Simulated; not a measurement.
Numerical settings for the thorium ion Th71+, [Ar] 3d1. All-electron calculation, Dirac Kohn-Sham, PBE, spin-unpolarised, spherical densities, finite nucleus; open shells are shared between the two j in proportion to 2j + 1; Fermi nuclear charge, rms radius 5.7848 fm. Program: a radial shooting solver on a logarithmic mesh with Libxc functionals. The defaults (mesh step 0.008 in ln r, mesh end at 40 bohr or more with all orbitals vanishing there, Anderson mixing 0.5 over 9 steps, residual threshold near 1e-9 with the energy settled to 1e-9 hartree or 1e-11 of itself, here a cap of 92 iterations) give E = -20615.883 hartree and 3d5/2 at -8442.7 eV in 13 iterations. Run on one thread of a shared host, so times are rough (Arm Neoverse N1): 0.09 s of CPU time, 0.09 s wall, 13 iterations on 2189 mesh points. Changes against that run (0 stands for a change within the tolerance of the run):

setting,iterations,converged,E (mhartree),e(3d5/2) (meV),CPU (s)
mesh step in ln r 0.003,13,yes,0,0,0.21
mesh step in ln r 0.2,92,no,diverged,-,0.35
mesh step in ln r 0.012,13,yes,0,0,0.07
mesh end (bohr) 3,13,yes,0,0,0.09
mesh end (bohr) 12,13,yes,0,0,0.09
residual threshold 1e-16,92,no,0,0,0.34
residual threshold 0.01,7,yes,0,+0.116,0.07
mixing 0.01,20,yes,0,0,0.12
"linear mixing, mixing 0.5",33,yes,0,0,0.18
"linear mixing, mixing 1",14,yes,0,0,0.09
mixing history 2,23,yes,0,0,0.13
iteration cap 5,5,no,0,+114,0.04

No run marked as converged misses the energy by more than 1 mhartree. A mesh that ends early acts as a hard wall.
